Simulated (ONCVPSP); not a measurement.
## Plane-wave convergence, ONCV potential for U

* Element: uranium
* Generator: ONCVPSP 4.0.1
* Type: optimised norm-conserving Vanderbilt (ONCV)
* Functional: PBE
* Relativity: fully relativistic
* Frozen core: [Xe] 4f14 5d10
* Valence charge: 14
* Reference configuration: 5f3 6s2 6p6 6d1 7s2
* Partial waves: 6s+7s: rc 2.40 bohr, ncon 3, nbas 7, qcut 5.8 1/bohr, 2 projectors; 6p: rc 2.05 bohr, ncon 4, nbas 7, qcut 3.5 1/bohr, 2 projectors, debl 2.4 Ha; 6d: rc 4.00 bohr, ncon 4, nbas 9, qcut 3.8 1/bohr, 2 projectors, debl 3.4 Ha; 5f: rc 1.50 bohr, ncon 4, nbas 9, qcut 11.4 1/bohr, 3 projectors, debl 1.1 Ha
* Local potential: polynomial inside 1.45 bohr (lpopt 5, dvloc0 0 Ha)
* Core correction: none

Open shells are filled in proportion to 2j + 1.

**Question.** For each optimised wave give the share of its norm inside rc, the residual kinetic energy above qcut (Ha) and the cutoffs (Ha) for errors of 10, 1, 0.1 and 0.01 mHa per electron.

**Answer.**

| wave | norm inside rc | residual KE | 10 mHa | 1 mHa | 0.1 mHa | 0.01 mHa |
| --- | --- | --- | --- | --- | --- | --- |
| 6s | 0.961 | 2.6e-07 | 8.1 | 10.7 | 12.7 | 14.3 |
| 7s | 0.081 | 1.3e-07 | 6.4 | 9.8 | 12.2 | 13.9 |
| 6p j=3/2 | 0.645 | 1.1e-02 | 6.4 | 29.1 | 35.5 | 48.1 |
| p projector 2 j=3/2 | 0.096 | 1.8e-02 | 7.5 | 19.0 | 36.3 | 41.7 |
| 6p j=1/2 | 0.791 | 4.4e-03 | 4.3 | 27.1 | 35.0 | 47.6 |
| p projector 2 j=1/2 | 0.107 | 7.8e-03 | 5.8 | 19.8 | 40.5 | 47.1 |
| 6d j=5/2 | 0.725 | 1.1e-07 | 3.1 | 4.2 | 5.2 | 6.0 |
| d projector 2 j=5/2 | 0.200 | 1.3e-04 | 5.1 | 5.7 | 9.3 | 23.0 |
| 6d j=3/2 | 0.778 | 1.9e-07 | 3.3 | 4.5 | 5.3 | 6.2 |
| d projector 2 j=3/2 | 0.203 | 1.6e-04 | 5.2 | 5.8 | 11.2 | 23.8 |
| 5f j=7/2 | 0.589 | 8.0e-07 | 38.9 | 47.3 | 54.0 | 59.2 |
| f projector 2 j=7/2 | 0.131 | 5.8e-07 | 36.4 | 45.9 | 53.3 | 59.0 |
| f projector 3 j=7/2 | 0.078 | 1.4e-06 | 37.3 | 47.1 | 54.9 | 60.8 |
| 5f j=5/2 | 0.615 | 8.2e-07 | 39.5 | 47.8 | 54.5 | 59.5 |
| f projector 2 j=5/2 | 0.127 | 6.6e-07 | 36.8 | 46.2 | 53.6 | 59.3 |
| f projector 3 j=5/2 | 0.077 | 1.6e-06 | 37.8 | 47.5 | 55.3 | 61.1 |

The occupied waves need 48 Ha and 54 Ha for 1 and 0.1 mHa. Note: ghosts flagged at negative energy: s at -49.4 eV; GHOST(+) flagged for p3/2 at 86.2 eV, p1/2 at 116.8 eV, d5/2 at 145.6 eV, d3/2 at 173.9 eV. A true bound ghost makes a file unfit for plane-wave use. 1 of 4 tests not solved or not reliable.

Run time: the ONCVPSP run behind this needed 9.8 s on one thread (processor not recorded).
